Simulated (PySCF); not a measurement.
Structure problem from calculated spectra and properties.

Formula: CH2AsF3.

| Quantity | Value |
| --- | --- |
| Polarisability | 47.3 au [CAM-B3LYP/def2-SVPD] |
| Rotational structure | rotational constants A, B, C: 5.451, 1.954, 1.949 GHz [PBE0-D3(BJ)/def2-SVP] |
| NMR, other nuclei | isotropic shieldings of nuclei other than C and H, by class: 226 (3 F), 1621 (1 As) ppm [GIAO PBE0/pcSseg-1] |
| 13C NMR | chemical shifts (computed TMS as zero) by class: 138.8 (1 C) ppm [GIAO PBE0/pcSseg-1] |
| XPS | C1s 297.9, F1s 694.0 (×3) eV [ΔSCF SCAN, pcX-2 on the ionised atom, pcseg-1 elsewhere, spin-free X2C] |
| Triplet | lowest triplet excitation (Tamm–Dancoff): 5.40 eV [TDA CAM-B3LYP/def2-SVPD] |

Gas-phase values; electronic properties from PySCF, density fitting. Levels stand in brackets. NMR shifts are as computed; neighbouring signals can stand in another order in a measured spectrum. Geometry: PBE0-D3(BJ)/def2-SVP; no solvent, vibrations or thermal averaging. Relativistic effects, spin–orbit coupling among them, are left out (core-ionisation runs apart) although an element past zinc is present. Each NMR value is the plain mean over a class of atoms that symmetry, rotation or inversion makes alike.

Task: What is the compound? Reason from the data.

Result: The one carbon: carbon bonded to As and 3 F (138.8 ppm). The other shieldings belong to: 226 ppm, fluorine bonded to C; 1621 ppm, arsenic bonded to C and 2 H. The core levels belong to: C1s 297.9 eV, carbon bonded to As and 3 F; F1s 694.0 eV, fluorine bonded to C. One atom of each topological class was ionised and stands for its class. No core level of As was computed. The optimised geometry has point group Cs and is an asymmetric top. Structure: AsH2(CF3) (`FC(F)(F)[AsH2]`). The assignments are read from this structure; whether some other isomer fits the data as well wasn't checked. NMR values of atoms bound to As lack the spin–orbit term that these neighbours bring.

Timing: 4 timed runs behind this (inputs of 7 atoms) took 4.7 to 11 s of wall time each, on one thread (processor not recorded). Of these: PBE0/pcSseg-1 NMR shielding, 5.9 s; TDDFT CAM-B3LYP/def2-SVPD, 11 s; PBE0-D3(BJ)/def2-SVP geometry optimisation, 11 s. The times give a sense of scale, and aren't a controlled comparison.
